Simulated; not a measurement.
ClH₃SbSi, SMILES `[SiH3][Sb][Cl]` radical. The species carries charge 0 and has multiplicity 2. Sb: def2 effective core potential.

```xyz
6

Si   -0.505    0.357    0.398
Sb    1.579    0.484   -1.113
Cl    1.640   -1.862   -1.349
H    -1.625   -0.276   -0.344
H    -0.196   -0.441    1.612
H    -0.893    1.738    0.797
```

(1) List the harmonic frequencies (cm⁻¹, unscaled) at PBE0-D4/def2-TZVP. (Estimate.)

(2) Is this a minimum?

(3) Give the ideal-gas thermochemistry at 298.15 K and 1 bar (rigid rotor, harmonic oscillator; point group Cs, symmetry number 1).

Results:

(1) The calculation gave: 91, 96, 303, 361, 447, 485, 850, 926, 933, 2209, 2228, 2234.

(2) Yes, all 12 modes are real.

(3) Zero-point energy 66.8 kJ/mol; H(298) − E = 84.4 kJ/mol; entropy 344.1 J/(mol·K), of which translation 174.2, rotation 115.5, vibration 48.6, electronic 5.8; G(298) − E = -18.2 kJ/mol. Modes under 100 cm⁻¹ are hindered rotations or soft bends, so the harmonic entropy is rough.

Wall-clock times of runs on this molecule (6 atoms): PBE0-D4/def2-TZVP relaxation, 20 s; PBE0-D4/def2-TZVP vibrational analysis, 75 s. They ran on 4 threads of Arm Neoverse V1. The hosts were shared, and the program was a development build.
